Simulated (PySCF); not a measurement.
C2H4N2OSi, SMILES N1[SiH](N=CC=1)O. Atoms are numbered in the order given.

```xyz
10

O      2.0705     0.5055     0.0000
Si     0.7030    -0.4136     0.0000
N     -0.4341    -0.0715     1.3479
C     -1.5415     0.1904     0.7664
C     -1.5415     0.1904    -0.7664
N     -0.4341    -0.0715    -1.3479
H      1.9752     1.4652     0.0000
H      1.1357    -1.8265     0.0000
H     -2.4702     0.4119     1.3260
H     -2.4702     0.4119    -1.3260
```

The structure is a stationary point at r2SCAN-D4/def2-SVP. The structure was generated by enumeration, and PubChem lists no compound with its InChIKey, so it may never have been made. The values are those of a single conformer.

Method: PySCF with r2SCAN/def2-TZVP.

ESP charges are fitted to the potential on shells at 1.4 to 2.0 van der Waals radii. Atomic charges (e):

| atom | ESP fit | IAO | Löwdin | meta-Löwdin | Mulliken |
|---|---|---|---|---|---|
| O1 | -0.72 | -0.77 | -0.10 | -0.73 | -0.53 |
| Si2 | 1.06 | 1.34 | 0.15 | 1.17 | 0.66 |
| N3 | -0.62 | -0.55 | 0.01 | -0.48 | -0.34 |
| C4 | 0.20 | 0.00 | -0.23 | 0.01 | 0.02 |
| C5 | 0.20 | 0.00 | -0.23 | 0.01 | 0.02 |
| N6 | -0.62 | -0.55 | 0.01 | -0.48 | -0.34 |
| H7 | 0.47 | 0.38 | 0.19 | 0.36 | 0.33 |
| H8 | -0.11 | -0.14 | -0.03 | -0.10 | -0.03 |
| H9 | 0.07 | 0.14 | 0.13 | 0.12 | 0.10 |
| H10 | 0.07 | 0.14 | 0.13 | 0.12 | 0.10 |

Computed Mayer and Wiberg (Löwdin basis) orders of the bonds:
```json
[
 {"bond": "O1–Si2", "Mayer": "1.23", "Wiberg": "1.70"},
 {"bond": "Si2–N3", "Mayer": "0.97", "Wiberg": "1.15"},
 {"bond": "N3–C4", "Mayer": "1.91", "Wiberg": "2.32"},
 {"bond": "C4–C5", "Mayer": "0.93", "Wiberg": "1.19"},
 {"bond": "Si2–N6", "Mayer": "0.97", "Wiberg": "1.15"},
 {"bond": "C5–N6", "Mayer": "1.91", "Wiberg": "2.32"},
 {"bond": "O1–H7", "Mayer": "0.87", "Wiberg": "1.01"},
 {"bond": "Si2–H8", "Mayer": "0.94", "Wiberg": "0.90"},
 {"bond": "C4–H9", "Mayer": "0.94", "Wiberg": "0.87"},
 {"bond": "C5–H10", "Mayer": "0.94", "Wiberg": "0.87"}
]
```
